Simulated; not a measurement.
`CCOC(F)(F)F` + H–F → `FCOC(F)(F)F` + CH₄  (substitution at a C–C bond)

Isolated molecules relaxed with PBE0-D4/def2-TZVP; ΔE leaves out vibrations. CBS: MP2 limit from def2 TZ/QZ plus the TZ coupled-cluster correction, frozen cores. This one scheme is used for every species. DFT in def2-TZVPP. Each species was taken in one conformer, which may not be the lowest.

```tsv
level	ΔE (kcal/mol)	difference from CCSD(T)/CBS
LDA (SPW92)	5.8	-2.9
revPBE-D4	5.8	-2.9
B97M-V	4.1	-4.6
PBE0-D4	6.3	-2.4
B2PLYP	5.5	-3.2
r2SCAN	4.3	-4.4
PBE0	5.7	-3.0
CCSD/def2-SVP	4.1	-4.6
MP2/def2-TZVPP	8.9	0.2
MP2/CBS(def2)	10.4	1.7
CCSD(T)/CBS	8.7	0
```

**Question.** What do rigid-rotor, harmonic-oscillator terms from PBE0-D4/def2-TZVP frequencies (298.15 K, 1 bar) make of the CCSD(T)/CBS value? (Best estimate.)

**Answer.** Computed: ΔZPE = 0.0 kcal/mol, ΔH = +8.5 kcal/mol, ΔS = -1 J/(mol·K), ΔG = +8.6 kcal/mol. Modes under 50 cm⁻¹ make the entropy rough.

Largest T1 diagnostic among the species: 0.012.

At CCSD(T), def2-SVP lies −4.6 kcal/mol from the extrapolated value and def2-TZVPP −1.6 kcal/mol. In def2-TZVPP, CCSD(T) changes the Hartree–Fock value by +3.9 kcal/mol (the triples alone add +0.1 kcal/mol) and MP2 changes it by +5.6 kcal/mol.

CCSD(T)/CBS has its own doubt, a few kJ/mol and more with outer-core shells, so smaller differences from it don't rank the levels.

Wall-clock times of runs on species here (2 to 12 atoms): revPBE-D4/def2-TZVPP single point (4 runs), 0.15 to 2.6 s each on 2 to 4 threads, plus one NVIDIA H100 GPU for one of the runs; PBE0-D4/def2-TZVP vibrational analysis (4 runs), 1.2 s to 2.3 min each on 2 to 4 threads, plus one NVIDIA H100 GPU for one of the runs. The processor was Arm Neoverse V1 (where recorded). Some hosts and some GPUs were shared with other jobs. The program was a development build.
